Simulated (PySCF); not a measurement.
Geometry (Å), X unknown:
| atom | x | y | z |
| --- | --- | --- | --- |
| B1 | -1.21 | 0.38 | -0.58 |
| B2 | -0.15 | -0.67 | 0.10 |
| X3 | 1.82 | -0.26 | 0.09 |
| H4 | -1.37 | 0.49 | -1.77 |
| H5 | -1.83 | 1.15 | 0.13 |
| H6 | -0.42 | -1.76 | 0.55 |
| H7 | 1.79 | 1.26 | 0.24 |
| H8 | 2.10 | -0.56 | 1.55 |

Total charge 0, multiplicity 1, PBE0-D3(BJ)/def2-SVP geometry.

GIAO shieldings of the other atoms, PBE0, dyall-v2z on X and pcJ-1 elsewhere, two-component X2C with screened spin–orbit coupling, gas phase (PySCF).

```tsv
atoms	spin-free (ppm)	with spin–orbit (ppm)
B1	-1.5	-1.6
B2	-21.2	-18.5
H4/H5	21.90	22.06
H6	19.90	19.66
H7/H8	27.82	28.59
```

The difference holds spin–orbit coupling.

What is X, and roughly what is its own shielding with spin–orbit coupling?

Results:

X is arsenic (As); σ = 1985 ppm at X3. The compound is SMILES BB[AsH2], AsB₂H₅.

Run times: of two timed runs behind this (PBE0/pcJ-1 As:dyall-v2z NMR shielding; inputs of 8 atoms), the shorter needed 18 s of wall time and the longer 51 s, on one thread of Arm Neoverse V2. The hosts were shared with other jobs, which can slow a run.
